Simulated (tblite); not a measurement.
Compound: C₆H₁₄OP₂.
Numbering: `[CH3:1][P:2]1[CH2:3][CH2:4][P:5]([CH3:6])(=[O:7])[CH2:8][CH2:9]1` (hydrogens: H10, H11, H12 on C1; H13, H14 on C3; H15, H16 on C4; H17, H18, H19 on C6; H20, H21 on C8; H22, H23 on C9)

Structure optimised with GFN2-xTB, isolated species.

List the bond lengths, angles and torsions at this level.

```
                  bond  length (Å)   order
                 C1–P2       1.846  single
          P2–C3, P2–C9       1.862  single
          C3–C4, C8–C9       1.522  single
          C4–P5, P5–C8       1.838  single
                 P5–C6       1.832  single
                 P5=O7       1.468  double
C1–H10, C1–H11, C1–H12       1.089  single
        C3–H13, C9–H23       1.095  single
        C3–H14, C9–H22       1.095  single
        C4–H15, C8–H21       1.091  single
        C4–H16, C8–H20       1.095  single
C6–H17, C6–H18, C6–H19       1.088  single
```

Bonds in one row agree within 0.01 Å and their mean is given. Orders are formal, as drawn. A selection of angles:
```
   angle  degrees
C1–P2–C3     98.2
C3–P2–C9     97.2
P2–C3–C4    110.2
C3–C4–P5    107.6
C4–P5–C6    105.8
C4–P5–O7    113.0
C4–P5–C8    104.4
C6–P5–O7    113.8
```

Torsions: C1–P2–C3–C4 168° (antiperiplanar); P2–C3–C4–P5 -71° (synclinal); C3–C4–P5–C6 173° (antiperiplanar); C4–P5–C8–C9 -62° (synclinal); P5–C8–C9–P2 71° (synclinal); C1–P2–C9–C8 -168° (antiperiplanar).

The 6-membered ring P2–C3–C4–P5–C8–C9 has internal angles of 97.2° to 110.2° (sum 637°, against 720° for a flat polygon); it is puckered, 0.33 Å rms from its mean plane, widest ring torsion 71°. The 6 C–P bonds span 1.832 Å (P5–C6, drawn single) to 1.862 Å (P2–C9, drawn single), a spread of 0.030 Å. P2 (phosphine phosphorus) is pyramidal (angles 98.2°, 98.1° and 97.2°, sum 293.5°, 0.91 Å off the plane of its three neighbours). P5 (phosphoryl phosphorus) is distorted tetrahedral (angles from 104.4° to 113.8°). Of the pairs four or more bonds apart, O7···H14 is among the closest relative to their van der Waals radii: 2.74 Å, 101 % of the sum of Bondi's values.

Point group: Cs (every atom within 0.08 Å of its image). Its GFN2-xTB frequencies are all real (lowest 72 cm⁻¹). One conformer, not necessarily the lowest.

All values are computed, not measured.

Wall time of the runs with 23 atoms in the input: GFN2-xTB geometry optimisation, 0.68 s; GFN2-xTB harmonic vibrations run, 1.2 s. They ran on one thread of Arm Neoverse V1. Each time covers all that its run computed. The hosts were shared with other jobs, which can slow a run.
